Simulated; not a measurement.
Program: an electronic-structure code. Geometries: PBE0-D4/def2-TZVP. ΔE: electronic, gas phase. CBS: MP2 limit from def2 TZ/QZ plus the TZ coupled-cluster correction, frozen cores. Each species was taken in one conformer, which may not be the lowest.

Reaction (formal exchange of groups at a B–C bond): `BC1BOCO1` + `BCCO` → `BCC(B)O` + `B1COCO1`

```tsv
level	ΔE (kJ/mol)
SCS-MP2/def2-QZVPP	24.2
CCSD/CBS(def2)	24.1
```

Problem. What does CCSD(T)/CBS give? (Estimate.)

Solution. Computed: +23.7 kJ/mol. The listed levels differ from it by 0.5, 0.4 kJ/mol.

Largest T1 diagnostic among the species: 0.014.

In def2-TZVPP, CCSD(T) changes the Hartree–Fock value by −4.3 kJ/mol (the triples alone add −0.4 kJ/mol) and MP2 changes it by −4.0 kJ/mol.

CCSD(T)/CBS has its own doubt, a few kJ/mol and more with outer-core shells, so smaller differences from it don't rank the levels.

Wall-clock times of runs on species here: CCSD(T)/def2-TZVPP single point (4 runs), 72 s to 4.2 min each. They ran on 2 to 4 threads of various Arm Neoverse and Intel Xeon processors. Shared hosts; development build.
